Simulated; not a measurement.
Consider the redistribution: `[NH2][SnH2][F]` + `C[N](C)[Mg][OH]` → `[OH][SnH2][F]` + `C[N](C)[Mg][NH2]`.

Calculated with an electronic-structure code (gas phase, PBE0-D4/def2-TZVP geometries, no zero-point term in ΔE). CCSD(T)/CBS is the MP2 limit (def2-TZVPP, def2-QZVPP) plus CCSD(T) − MP2 in def2-TZVPP, frozen cores. DFT in def2-TZVPP. B3LYP here is the variant with VWN-RPA as its local correlation; programs differ in this. Elements past krypton have def2 core potentials. For Mg, Sn outer-core shells are correlated without core-valence functions, which leaves a few kJ/mol of doubt a bond. One conformer a species, not always the lowest.

`[NH2][SnH2][F]`:

Cartesian coordinates in Å:
```
N -0.531 0.546 1.042
Sn 0.171 -0.557 -0.475
F 1.185 0.578 -1.668
H 0.180 0.957 1.632
H -1.181 1.273 0.773
H -1.125 -1.119 -1.417
H 1.301 -1.679 0.112
```

`C[N](C)[Mg][OH]`:

Cartesian coordinates in Å:
```
C -1.006 -0.686 0.952
N -0.053 -0.169 0.007
C 0.491 -1.231 -0.796
Mg 0.414 1.657 -0.162
O 0.793 3.372 -0.372
H -1.432 0.109 1.574
H -0.557 -1.424 1.640
H -1.853 -1.196 0.460
H 1.009 -1.994 -0.188
H 1.220 -0.856 -1.523
H -0.286 -1.766 -1.369
H 1.260 4.183 -0.225
```

`[OH][SnH2][F]`:

Z-matrix (Å, degrees):
```
Sn
F 1 1.922
O 1 1.948 2 105.3
H 1 1.692 2 107.5 3 112.7
H 1 1.701 2 104.3 3 -117.9
H 3 0.960 1 114.0 2 -61.1
```

`C[N](C)[Mg][NH2]`:

Cartesian coordinates in Å:
```
C -0.986 -0.488 -1.385
N -0.245 0.217 -0.374
C -0.312 1.636 -0.596
Mg 0.691 -0.611 1.054
N 1.620 -1.433 2.472
H -0.602 -0.293 -2.402
H -2.054 -0.205 -1.398
H -0.947 -1.573 -1.233
H 0.103 1.928 -1.577
H 0.248 2.191 0.165
H -1.348 2.017 -0.572
H 2.582 -1.737 2.462
H 1.249 -1.650 3.385
```

Q: Is it downhill or uphill in electronic energy at CCSD(T)/CBS, and by how much? (Best estimate.)

A: the program gave: Uphill: ΔE = +10.1 kcal/mol.

Q: What do these levels give: PBE-D4, r2SCAN-D4, B3LYP-D4, ωB97X-V, ωB97M-V, B2PLYP, PBE, r2SCAN, HF/def2-TZVPP, MP2/def2-QZVPP, SCS-MP2/def2-QZVPP, HF/CBS(def2)? (Best estimate.)

A: Computed: PBE-D4 8.9, r2SCAN-D4 9.5, B3LYP-D4 9.7, ωB97X-V 9.9, ωB97M-V 9.8, B2PLYP 9.8, PBE 8.8, r2SCAN 9.4, HF/def2-TZVPP 10.4, MP2/def2-QZVPP 10.7, SCS-MP2/def2-QZVPP 10.3, HF/CBS(def2) 10.4 kcal/mol.

Largest T1 diagnostic among the species: 0.014.

From PBE to PBE0 (25 % exact exchange), in def2-TZVPP and without D4, ΔE moves by +0.9 kcal/mol.

Wall times of runs on species here (6 to 13 atoms): PBE-D4/def2-TZVPP single point (4 runs), 1.4 to 14 s each on 2 to 4 threads; B3LYP-D4/def2-TZVPP single point (4 runs), 1.8 to 23 s each on 2 to 4 threads; wB97X-V/def2-TZVPP single point (4 runs), 3.8 to 32 s each on 2 to 4 threads; CCSD(T)/def2-QZVPP single point, 10 s on one NVIDIA H100 GPU, with 2 threads; PBE0-D4/def2-TZVP relaxation (4 runs), 12 s to 2.5 min each on 2 to 4 threads; PBE0-D4/def2-TZVP vibrational analysis (3 runs), 45 s to 11 min each on 2 to 4 threads. They ran on AMD EPYC 7R13 or Intel Xeon 6975P-C (where recorded). Some hosts and some GPUs were shared, so the times are rough. The program was a development build.
